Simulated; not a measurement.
Consider the formal exchange of groups at a B–C bond: `CB/C(F)=C\O` + `[NH2][Zn][OH]` → `C[BH][Zn][OH]` + `N/C(F)=C\O`.

Gas-phase electronic energies from the program, PBE0-D4/def2-TZVP geometries. CCSD(T)/CBS adds triple-zeta CCSD(T) − MP2 to the extrapolated MP2 energy (def2 sets, frozen cores). Double bonds are as drawn, so ΔE can hold a change between cis and trans. Functionals use def2-TZVPP. B3LYP here is the variant with VWN-RPA as its local correlation; programs differ in this. Scalar relativity is left out up to krypton. One conformer a species, not always the lowest.

```csv
level,ΔE (kJ/mol),difference from CCSD(T)/CBS
PBE-D4,78.2,-14.1
r2SCAN-D4,88.4,-3.9
PBE0-D4,79.1,-13.2
ωB97M-V,83.4,-8.9
B2PLYP,91.7,-0.6
PBE,77.7,-14.6
r2SCAN,88.1,-4.2
PBE0,78.5,-13.8
B3LYP,85.6,-6.7
HF/def2-TZVPP,91.0,-1.3
CCSD/def2-TZVPP,89.4,-2.9
HF/def2-QZVPP,94.3,2.0
SCS-MP2/def2-QZVPP,98.4,6.1
HF/CBS(def2),94.7,2.4
MP2/CBS(def2),99.8,7.5
CCSD/CBS(def2),91.7,-0.6
CCSD(T)/CBS,92.3,0
```

Largest T1 diagnostic among the species: 0.017.

CCSD(T)/CBS has its own doubt, a few kJ/mol, so smaller differences from it don't rank the levels.

Wall times of runs on species here (6 to 12 atoms): PBE-D4/def2-TZVPP single point (4 runs), 1.4 to 3.1 s each; CCSD(T)/def2-TZVPP single point (2 runs), 2.5 to 3.2 min each. They ran on 2 to 4 threads of various Arm Neoverse and Intel Xeon processors (where recorded). Some hosts were shared, so the times are rough. The program was a development build.
